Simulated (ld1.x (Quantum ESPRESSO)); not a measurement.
## francium, PAW: configuration errors across variants

```json
{"Element": "Fr (Z = 87)", "Generator": "ld1.x (Quantum ESPRESSO) 7.5", "Type": "PAW", "Functional": "BLYP", "Relativity": "scalar-relativistic", "Frozen core": "[Xe] 4f14 5d10", "Valence charge": "9", "Reference configuration": "6s2 6p6 7s1 7p0", "Partial waves": "6s (bound): rcut 2.25, rcutus 3.00 bohr; 7s (bound): rcut 2.25, rcutus 3.00 bohr; 6p (bound): rcut 3.00, rcutus 3.75 bohr; 7p (bound, empty): rcut 3.00, rcutus 3.75 bohr; 6d channel at 0.25 Ry: rcut 2.35, rcutus 3.20 bohr", "Local potential": "all-electron potential smoothed inside 2.45 bohr (lloc = -2)", "Core correction": "Bessel-smoothed model core, default radius (core density twice the valence density)", "Augmentation charge": "GAUSS, radius 1.95 bohr"}
```

All-electron excitation energies from the reference (eV): (1) 6s2 6p6 7s0 7p0 4.054; (2) 6s2 6p6 7s0.5 7p0 1.528; (3) 6s2 6p6 7s0 7p1 1.701.

The default core radius of the base comes out at 1.40 bohr.

The overlap operator is not positive definite (basis up to 400 Ry) in “base”, “core correction Bessel-smoothed model core inside 1.60 bohr”, “augmentation BESSEL, radius 1.90 bohr”, “wave 6d channel at 0.25 Ry: rcut 2.35, rcutus 3.20 bohr becomes 6d channel at 0.83 Ry: rcut 2.35, rcutus 3.20 bohr”. Such files are unfit for use, however small their errors in these radial tests.

Tests that are not counted but printed errors over 1 eV. “base”: 6s2 6p5 7s1 7p0 (solver errors, printed error -306 eV). “core correction Bessel-smoothed model core inside 1.60 bohr”: 6s2 6p5 7s1 7p0 (solver errors, printed error -306 eV). “augmentation BESSEL, radius 1.90 bohr”: 6s2 6p5 7s1 7p0 (solver errors, printed error -306 eV). “wave 6d channel at 0.25 Ry: rcut 2.35, rcutus 3.20 bohr becomes 6d channel at 0.83 Ry: rcut 2.35, rcutus 3.20 bohr”: 6s2 6p5 7s1 7p0 (solver errors, printed error -306 eV).

3 further variants failed, have other tests or too few solved ones, and are left out.

Errors AE − PS in meV (a dash: test not solved or not reliable):

| change | (1) | (2) | (3) | bound ghosts |
| --- | --- | --- | --- | --- |
| base | +1.4 | +0.3 | +9.8 | not determined (overlap not positive) |
| core correction Bessel-smoothed model core inside 1.60 bohr | +1.3 | +0.3 | +9.0 | not determined (overlap not positive) |
| augmentation BESSEL, radius 1.90 bohr | +2.0 | +0.4 | +8.4 | not determined (overlap not positive) |
| wave 6d channel at 0.25 Ry: rcut 2.35, rcutus 3.20 bohr becomes 6d channel at 0.83 Ry: rcut 2.35, rcutus 3.20 bohr | +1.4 | +0.3 | +9.7 | not determined (overlap not positive) |

Question: Give the same row for: waves 6s (bound): rcut 2.25, rcutus 3.12 bohr; 7s (bound): rcut 2.25, rcutus 3.12 bohr.

Answer: +1.0, +0.2, +8.1; bound ghosts: not determined (overlap not positive). Its overlap operator is not positive definite in a basis up to 400 Ry (lowest eigenvalue p -0.10), so the file is unfit for use: the generalised eigenproblem breaks down once the basis is large enough, and its test numbers describe a broken file.

Time and hardware: 5 timed runs behind this needed 3.7 to 5.7 s of wall time each (median 3.9 s), on one thread (processor not recorded).
